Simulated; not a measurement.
Cost and result for the atomization energy of C3H7NSi, SMILES `C/C=C1\N[SiH2]1` (12 atoms, 12 bonds).

Z-matrix (Å, degrees):
```
C
C 1 1.493
H 1 1.094 2 111.2
H 1 1.096 2 111.7 3 119.2
H 1 1.092 2 111.5 3 -120.1
C 2 1.327 1 124.3 3 127.4
H 2 1.085 1 118.0 3 -52.3
Si 6 1.800 2 160.1 1 163.1
N 6 1.416 2 135.6 1 0.3
H 8 1.479 6 125.5 2 97.8
H 8 1.481 6 119.5 2 -61.2
H 9 1.009 6 123.5 2 39.2
```

Charge 0, multiplicity 1. All single points use the PBE0-D4/def2-TZVP geometry. Program: an electronic-structure code. All runs use 4 threads of an Arm Neoverse V2 on a shared host. Times are those of one run each, without the atoms' runs, and a repeat can differ threefold. Electronic energies, without spin–orbit coupling; frozen cores. CCSD(T)/CBS adds CCSD(T) − MP2 in def2-TZVPP to the MP2 limit, and its time is that of the two runs behind it. T1 = 0.013. B3LYP takes the VWN-RPA correlation (the form of Gaussian; ORCA's B3LYP/G). HSE06 is the plane-wave form, built on full-range PBE exchange.

CCSD(T)/CBS is a level of theory with its own doubt, some kJ/mol a heavy atom from the limit and from the frozen cores, so smaller differences don't rank the functionals.

```csv
level,functions,wall time
LDA (SPW92)/def2-TZVPP,264,1.1 s
revPBE-D4/def2-TZVPP,264,1.8 s
PBE-D4/def2-TZVPP (with forces),264,2.1 s
HSE06-D4/def2-TZVPP,264,2.8 s
B3LYP-D4/def2-TZVPP (with forces),264,3.9 s
r2SCANh-D4/def2-TZVPP,264,4.1 s
CCSD(T)/def2-SVP,109,4.1 s
r2SCAN-D4/def2-TZVPP (with forces),264,4.2 s
B2PLYP/def2-TZVPP,264,4.5 s
ωB97M-V/def2-TZVPP (with forces),264,9.5 s
MP2/def2-QZVPP,508,19 s
CCSD(T)/def2-TZVPP,264,2.1 min
CCSD(T)/CBS(def2),–,2.4 min
```

Task: What atomization energy does each give, and how far from CCSD(T)/CBS? (An estimate is asked.)

Result: the program gave:
```tsv
level	atomization (kcal/mol)	difference from CCSD(T)/CBS	per bond
LDA (SPW92)/def2-TZVPP	1254.7	165.4	13.8
revPBE-D4/def2-TZVPP	1093.9	4.6	0.4
PBE-D4/def2-TZVPP (with forces)	1120.3	31.0	2.6
HSE06-D4/def2-TZVPP	1100.1	10.8	0.9
B3LYP-D4/def2-TZVPP (with forces)	1094.7	5.4	0.5
r2SCANh-D4/def2-TZVPP	1087.7	-1.6	-0.1
CCSD(T)/def2-SVP	1028.8	-60.5	-5.0
r2SCAN-D4/def2-TZVPP (with forces)	1094.5	5.2	0.4
B2PLYP/def2-TZVPP	1081.2	-8.1	-0.7
ωB97M-V/def2-TZVPP (with forces)	1095.4	6.1	0.5
MP2/def2-QZVPP	1093.7	4.4	0.4
CCSD(T)/def2-TZVPP	1059.2	-30.1	-2.5
CCSD(T)/CBS(def2)	1089.3	0.0	0.0
```

From PBE to PBE0 (25 % exact exchange), in def2-TZVPP and without D4, the atomization energy moves by −20.3 kcal/mol: exact exchange takes away binding that semilocal exchange gives to molecules. At CCSD(T), def2-SVP lies −60.4 kcal/mol from the extrapolated value and def2-TZVPP −30.1 kcal/mol: correlation converges slowly with the basis, and small sets miss more of it in the bonded molecule than in its fragments. In def2-TZVPP, CCSD(T) changes the Hartree–Fock value by +279.7 kcal/mol (the triples alone add +18.0 kcal/mol) and MP2 changes it by +296.4 kcal/mol; breaking electron pairs costs correlation energy, which Hartree–Fock lacks.
